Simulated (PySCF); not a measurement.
C₆H₇N.
Atom-mapped SMILES: `[CH:1]#[C:2][CH2:3][CH2:4][CH2:5][C:6]#[N:7]` (hydrogens: H8 on C1; H9, H10 on C3; H11, H12 on C4; H13, H14 on C5)

Computed by this run: PBE0-D3(BJ)/def2-TZVP geometry optimisation, gas phase in PySCF 2.14.0; density fitting, grid level 2; the optimiser is geomeTRIC in internal coordinates, started from a GFN2-xTB structure with every atom displaced at random (about 0.01 Å).

Step 0: E = -7817.1943 eV
```
atom  x, y, z in Å  |  force x, y, z in eV/Å
C1     -2.6031    0.6175    0.1831   -3.873   3.016  -0.720
C2     -1.6892   -0.0794    0.3575    3.185  -2.467   0.554
C3     -0.5455   -0.9317    0.5212    1.425   0.347   0.356
C4      0.5163   -0.7278   -0.6111   -1.974   0.132   0.259
C5      1.0744    0.6778   -0.5976   -0.442   0.386   0.340
C6      1.8718    0.8914    0.5920    0.505   0.167   0.363
N7      2.5180    1.0161    1.5377   -0.215  -0.018  -0.214
H8     -3.4438    1.2671    0.0364    0.259  -0.227   0.054
H9     -0.8587   -1.9662    0.5683   -0.046  -0.375  -0.076
H10    -0.0516   -0.7064    1.4990   -0.339  -0.178  -0.543
H11     1.2759   -1.4689   -0.5024    0.701  -0.489   0.030
H12    -0.0093   -0.8864   -1.5601    0.232  -0.038   0.008
H13     1.6838    0.8553   -1.4725    0.249   0.145  -0.288
H14     0.2538    1.4266   -0.5892    0.334  -0.402  -0.125
```

**Question.** Estimate the geometry and energy of step 1. (The exact step hangs on the optimiser's Hessian estimate; all steps are aligned on step 0, rigid shifts and turns removed.)

**Answer.** E = -7817.3471 eV, largest force 0.346 eV/Å
```
atom  x, y, z in Å  |  force x, y, z in eV/Å
C1     -2.6266    0.6732    0.2670    0.217  -0.193  -0.042
C2     -1.6900   -0.0740    0.3650   -0.186   0.165   0.018
C3     -0.5436   -0.9540    0.4941    0.087  -0.083  -0.040
C4      0.5008   -0.7466   -0.6085    0.113  -0.110   0.179
C5      1.1086    0.6552   -0.6070    0.021  -0.049  -0.082
C6      1.8552    0.9552    0.6040   -0.279  -0.044  -0.201
N7      2.4146    1.1800    1.5802    0.189   0.026   0.229
H8     -3.4668    1.3161    0.1757   -0.071   0.074   0.003
H9     -0.8828   -1.9952    0.4757    0.001   0.038  -0.019
H10    -0.0919   -0.7974    1.4798    0.071   0.004  -0.026
H11     1.2916   -1.5002   -0.5003   -0.115   0.140   0.017
H12     0.0363   -0.9018   -1.5817   -0.060  -0.036  -0.073
H13     1.7757    0.7809   -1.4620    0.050  -0.024  -0.027
H14     0.3119    1.3935   -0.7195   -0.038   0.090   0.065
```

The energy changes by -0.1527 eV. The first-order estimate −F·Δx gives -0.3358 eV and the mean of the old and new forces, exact on a quadratic surface, -0.1536 eV. The step makes an angle of 83° with the force vector and moves no atom by more than 0.198 Å.

The cost below is that of the whole optimisation. Hardware: one thread, Intel Xeon Platinum 8375C at 2.90 GHz (x86_64), shared host with 128 logical CPUs at a one-minute load of 47. Cost: 3.1 min, 1.2 GiB resident at most.
